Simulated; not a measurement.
Task: Name a neutral molecule of Al, B, C, Cl, N and H with HOMO energy (PBE0/def2-TZVPP) between -7.50 and -7.20 eV and HOMO–LUMO gap (B3LYP/def2-TZVPP) between 4.40 and 4.70 eV (PBE0-D4/def2-TZVP geometry).

Result: `[BH2][Al]([NH2])[C](=C)Cl` (-7.36 eV, 4.42 eV). Other molecules can fit too; these were computed, each in one conformer that needn't be the lowest.

B3LYP here is the variant with VWN-RPA as its local correlation; programs differ in this.

Wall-clock times of runs on this molecule (12 atoms): PBE0-D4/def2-TZVPP single point, 4.3 s; PBE0-D4/def2-TZVP relaxation, 4.1 min. They ran on 4 threads of Arm Neoverse V2. The hosts were shared, and the program was a development build.
